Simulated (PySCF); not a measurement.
## Electron correlation in Rn(72+) (radon, charge +72)

[Ne] 3s2 3p2, high-spin 3P determinant. All numbers are calculated (PySCF 2.14, the non-relativistic Hamiltonian (point nucleus), in an uncontracted even-tempered set (16 s from 23 bohr⁻², ratio 2.5; 10 p from 30 bohr⁻², ratio 2.5; 4 d from 110 bohr⁻², ratio 2.7; 4 f from 170 bohr⁻², ratio 2.7)). Frozen: 1s2; 12 electrons correlated; the 17 highest virtual orbitals of each spin left out.

| level | correlation energy (mhartree) |
| --- | --- |
| CCSD | -588.17 |
| (T) | -1.31 |
| CCSD(T) | -589.48 |

Diagnostics: T1 = 0.00068, D1 = 0.0030, largest double amplitude 0.081.

Question: Is a single reference adequate?

Answer: Mostly. T1 lies below 0.03, but a double amplitude of this size points to a near-degeneracy that CCSD handles and MP2 describes poorly.

At this charge a non-relativistic calculation is a model, useful for the Z dependence of the correlation energy.

Spin-orbit coupling is strong in this species, so the high-spin LS determinant is a model state.
